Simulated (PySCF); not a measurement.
A series of related molecules.

All values: PBE0/pcSseg-1 (PySCF) at GFN2-xTB geometries, gas phase, one conformer each.

Question: Rank by dipole moment, lowest first.
A. `[CH:1]#[C:2][P@:3](=[O:4])([C:5]([CH3:6])=[O:7])[CH:8]1[CH2:9][CH2:10]1` with C2–P3–C5–C6 107°, C2–P3–C8–C9 -85°
B. `[CH:1]#[C:2][P@:3](=[NH:4])([C:5]([CH3:6])=[O:7])[CH:8]1[CH2:9][CH2:10]1` with C2–P3–C5–C6 -161°, C2–P3–C8–C9 -156°
C. `[CH:1]#[C:2][P:3]([C:4]([CH3:5])=[O:6])[CH:7]1[CH2:8][CH2:9]1` with C2–P3–C4–C5 56°, C2–P3–C7–C8 -159°
D. `[CH:1]#[C:2][P@:3](=[S:4])([C:5]([CH3:6])=[O:7])[CH:8]1[CH2:9][CH2:10]1` with C2–P3–C5–C6 65°, C2–P3–C8–C9 -90°

Answer: A (1.45 D), C (1.75 D), B (2.45 D), D (3.28 D).

Question: Rank by the lowest IAO charge on any atom, lowest value first.
A. `C#C[P@](=S)(C(C)=O)C1CC1`
B. `C#CP(C(C)=O)C1CC1`
C. `C#C[P@](=O)(C(C)=O)C1CC1`
D. `C#C[P@](=N)(C(C)=O)C1CC1`

Answer: D (-0.981 e), C (-0.906 e), A (-0.572 e), B (-0.478 e).

Question: Rank by HOMO energy, highest first.
A. `C#C[P@](=N)(C(C)=O)C1CC1`
B. `C1(CC1)[P@@](C#C)(=O)C(C)=O`
C. `C#C[P@](=S)(C(C)=O)C1CC1`

Answer: A (-6.49 eV), C (-6.67 eV), B (-7.18 eV).

All values together:

| SMILES | change | formula | μ (D) | HOMO (eV) | LUMO (eV) | lowest IAO charge (e) | highest IAO charge (e) | lowest Hirshfeld charge (e) | highest Hirshfeld charge (e) |
| --- | --- | --- | --- | --- | --- | --- | --- | --- | --- |
| C#CP(C(C)=O)C1CC1 | parent | C7H9OP | 1.75 | -6.70 | -0.91 | -0.478 (C) | +0.518 (P) | -0.215 (O) | +0.184 (P) |
| C#C[P@](=S)(C(C)=O)C1CC1 | phosphine turned into its sulfide | C7H9OPS | 3.28 | -6.67 | -1.72 | -0.572 (S) | +1.042 (P) | -0.271 (S) | +0.341 (P) |
| C#C[P@](=N)(C(C)=O)C1CC1 | phosphine turned into its imine (P=NH) | C7H10NOP | 2.45 | -6.49 | -1.41 | -0.981 (N) | +1.318 (P) | -0.379 (N) | +0.396 (P) |
| C#C[P@](=O)(C(C)=O)C1CC1 | phosphine turned into its oxide | C7H9O2P | 1.45 | -7.18 | -1.62 | -0.906 (O) | +1.476 (P) | -0.375 (O) | +0.431 (P) |

Conformers: `[CH:1]#[C:2][P:3]([C:4]([CH3:5])=[O:6])[CH:7]1[CH2:8][CH2:9]1` with C2–P3–C4–C5 56°, C2–P3–C7–C8 -159°; `[CH:1]#[C:2][P@:3](=[S:4])([C:5]([CH3:6])=[O:7])[CH:8]1[CH2:9][CH2:10]1` with C2–P3–C5–C6 65°, C2–P3–C8–C9 -90°; `[CH:1]#[C:2][P@:3](=[NH:4])([C:5]([CH3:6])=[O:7])[CH:8]1[CH2:9][CH2:10]1` with C2–P3–C5–C6 -161°, C2–P3–C8–C9 -156°; `[CH:1]#[C:2][P@:3](=[O:4])([C:5]([CH3:6])=[O:7])[CH:8]1[CH2:9][CH2:10]1` with C2–P3–C5–C6 107°, C2–P3–C8–C9 -85°.

Q: Give the shifts from the parent, `C#CP(C(C)=O)C1CC1`.

A: 
```
                  SMILES  change in μ (D)  change in HOMO (eV)  change in LUMO (eV)
C#C[P@](=S)(C(C)=O)C1CC1            +1.53                +0.03                -0.81
C#C[P@](=N)(C(C)=O)C1CC1            +0.70                +0.21                -0.50
C#C[P@](=O)(C(C)=O)C1CC1            -0.30                -0.48                -0.71
```

Cost: 4 timed runs behind this (PBE0/pcSseg-1 NMR shielding; inputs of 18 to 20 atoms) took 50 s to 2.4 min of wall time each, on one thread of Intel Xeon Platinum 8375C (where recorded). Some hosts were shared, so the times are rough.
